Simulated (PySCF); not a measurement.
A series of related compounds: SMILES [PH3]->[Cu+](<-[PH3])<-[PH3], [CuH9P3]+; [Cu(NH3)3]+ (SMILES [NH3]->[Cu+](<-[NH3])<-[NH3]); `[O+]#[C-]->[Cu+](<-[C-]#[O+])<-[C-]#[O+]`, [C3CuO3]+; [Cu(C2H4)3]+ ([CH2]1=[CH2]->[Cu+]<-123(<-[CH2]=[CH2]->2)<-[CH2]=[CH2]->3, [C6H12Cu]+).

Equivalent nuclei averaged, no relativistic terms, single conformer, no solvent. Shielding tensors at B3LYP/pcSseg-1 (pcSseg-2 on Cu) (GIAO); PBE0-D3(BJ)/def2-SVP geometry; PySCF.

Question: How does the ⁶³Cu shielding change along the series?

Answer: 
| compound | change | σ (ppm) | HOMO–LUMO gap (eV) |
| --- | --- | --- | --- |
| [Cu(PH3)3]+ | all three: C2H4 to PH3 | 775 | 6.37 |
| [Cu(NH3)3]+ | all three: C2H4 to NH3 | 931 | 5.46 |
| [Cu(CO)3]+ | all three: C2H4 to CO | 778 | 6.22 |
| [Cu(C2H4)3]+ | base | 999 | 6.87 |

Run times: 4 timed runs behind this (B3LYP/pcSseg-1 Cu:pcSseg-2 NMR shielding; inputs of 7 to 19 atoms) needed 12 s to 1.9 min of wall time each, on one thread of various Arm Neoverse and Intel Xeon processors. The hosts were shared with other jobs.
